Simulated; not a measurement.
Results of a calculation; reference values are marked as such.
All-electron atom: Rn55+ in [Ar] 3d10 4s2 4p1 (the NIST ground configuration).

Level of theory: scalar-relativistic Kohn-Sham, SCAN, spin-unpolarised, spherical densities, finite nucleus; meta-GGA in the generalised Kohn-Sham scheme; Fermi nuclear charge, rms radius 5.6915 fm (a radial shooting solver on a logarithmic mesh with Libxc functionals).

Energy parts (eV):
| part | energy |
|---|---|
| total | -575702.69 |
| kinetic | 668413.55 |
| electron-nucleus | -1334824.23 |
| Hartree | 98814.51 |
| exchange-correlation | -8106.53 |

Orbitals (lengths in bohr, moments of r in powers of bohr; r(max) is where P^2 peaks; r(90%) holds 90 % of the orbital's charge):
orbital  occ.  eigenvalue (eV)    r(max)  r(90%)
1s          2        -101832.7  0.009125  0.0277
2s          2        -21118.13   0.05333  0.0983
2p          6        -18387.48   0.04484  0.0945
3s          2        -7391.369    0.1493   0.234
3p          6        -6607.272    0.1499   0.241
3d         10        -5885.681    0.1219   0.225
4s          2        -3616.959    0.3139   0.447
4p          1        -3319.803    0.3253   0.466

The highest occupied level is 4p at -3319.8 eV. The electron density at the nucleus is 4.101e+06 e/bohr^3 (large components only). Summed over all electrons, <r^2> = 0.8711 bohr^2, which gives a Langevin (diamagnetic) susceptibility term of -0.69 x 10^-6 cm^3/mol. For comparison, the ionisation energy in NIST's Atomic Spectra Database is 3510 eV (theoretical). In exact Kohn-Sham theory the highest level is minus the ionisation energy, but local and semilocal functionals leave it too shallow, through self-interaction and a potential that decays too fast; potentials with the right tail come closer. The density falls to 0.001 e/bohr^3 at r = 0.79 bohr.

Beside tabulated values, note that spin-unpolarised runs miss the spin-polarisation part of the exchange energy of open shells, and scalar-relativistic runs lack spin-orbit coupling.

The run behind this took 0.09 s on one thread (processor not recorded).
